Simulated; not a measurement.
Total energies of Nb(C5H4Me)2H2 (C₁₂H₁₆Nb) from the program at PBE-D4/def2-TZVP, gas phase (1 Eh = 27.2114 eV = 2625.5 kJ/mol). The reference geometry is relaxed at PBE-D4/def2-SVP.

Cartesian coordinates in Å:
```
Nb 0.0064 -0.1426 -0.0083
C 1.9808 0.4853 -1.2798
C 2.1685 1.7135 -2.1215
C 2.3655 0.3365 0.0949
C 2.1631 -1.0241 0.4877
C 1.6410 -1.7287 -0.6457
C 1.5249 -0.7988 -1.7313
H 1.4411 1.7479 -2.9543
H 3.1906 1.7286 -2.5583
H 2.0403 2.6340 -1.5213
H 2.7715 1.1339 0.7271
H 2.3769 -1.4484 1.4763
H 1.3919 -2.7960 -0.6828
H 1.1752 -1.0262 -2.7463
C -2.0077 0.1110 1.3261
C -2.2934 1.1756 2.3444
C -2.3843 0.1454 -0.0583
C -2.0699 -1.1163 -0.6547
C -1.4836 -1.9409 0.3601
C -1.4431 -1.1843 1.5779
H -1.5791 1.1299 3.1881
H -3.3184 1.0493 2.7558
H -2.2271 2.1857 1.8977
H -2.8586 0.9947 -0.5623
H -2.2516 -1.4003 -1.6985
H -1.1439 -2.9757 0.2329
H -1.0705 -1.5353 2.5485
H 0.2469 1.2065 1.1054
H -0.3531 1.3399 -0.8995
```

```tsv
state	geometry	energy (Eh)
charge 0 doublet	reference	-523.52268
charge 1 singlet	reference	-523.29168
charge -1 singlet	reference	-523.54525
charge -1 singlet	relaxed at PBE-D4/def2-SVP	-523.55043
free Nb atom (sextet)	–	-56.83927
free C atom (triplet)	–	-37.79597
free H atom (doublet)	–	-0.49962
```

In the def2 sets Nb takes a core potential; there is no spin–orbit coupling. Single mean-field runs in def2-TZVP are fitted with def2-universal-jkfit.

(1) Work out the vertical ionisation energy to the singlet.

(2) Work out the vertical electron affinity, to the singlet.

(3) Give the fundamental gap IE − EA, the Mulliken electronegativity (IE + EA)/2 and the hardness (IE − EA)/2.

(4) How much does the charge -1 singlet relax, and what is the adiabatic electron affinity?

(5) What is the binding energy per atom against free atoms?

(1) E(charge 1 singlet) − E(charge 0 doublet) = -523.29168 − (-523.52268) = 0.23100 Eh = 6.29 eV. For comparison, −ε of the highest occupied level of the spin that leaves is 3.78 eV at this level, 2.51 eV less.

(2) E(charge 0 doublet) − E(charge -1 singlet) = -523.52268 − (-523.54525) = 0.02257 Eh = 0.61 eV. The basis lacks diffuse functions, which makes affinities too small.

(3) From the values in Eh: IE − EA = 0.23100 − 0.02257 = 0.20843 Eh = 5.67 eV; (IE + EA)/2 = 3.45 eV; (IE − EA)/2 = 2.84 eV.

(4) Relaxation: -523.54525 − (-523.55043) = 0.00518 Eh = 0.14 eV. Adiabatic electron affinity: 0.02775 Eh = 0.76 eV, without zero-point energy. 

(5) Atoms: 1 × (-56.83927) + 12 × (-37.79597) + 16 × (-0.49962) = -518.38483 Eh. Binding: -518.38483 − (-523.52268) = 5.13785 Eh = 139.81 eV, or 4.82 eV for each of 29 atoms (no zero-point energy, no counterpoise term).

At PBE-D4/def2-TZVP the highest occupied level of the charge -1 singlet lies above zero (up to 1.61 eV). By energy differences its removal costs 0.61 eV (vertical, to the charge 0 doublet, at PBE-D4/def2-TZVP), and other spins of that charge weren't run; self-interaction error and the lack of diffuse functions both raise the level. At PBE-D4/def2-TZVP the highest occupied level of the relaxed charge -1 singlet lies above zero (up to 1.28 eV). By energy differences its removal costs 0.76 eV (each at its own geometry, to the charge 0 doublet, at PBE-D4/def2-TZVP), and other spins of that charge weren't run; self-interaction error and the lack of diffuse functions both raise the level.

Run times: 4 timed runs behind this (PBE-D4/def2-TZVP single point; inputs of 29 atoms) took 2.5 to 7.5 s of wall time each, on one NVIDIA H100 GPU, with 2 threads of AMD EPYC 7R13. Launch command: `dft run in.yaml --threads 2 --pin off --events-out ev --progress --plain --max-ram 22528MiB --backend cuda --devices 0, --max-vram 18GiB`. The hosts and some GPUs were shared, and the program was a development build.
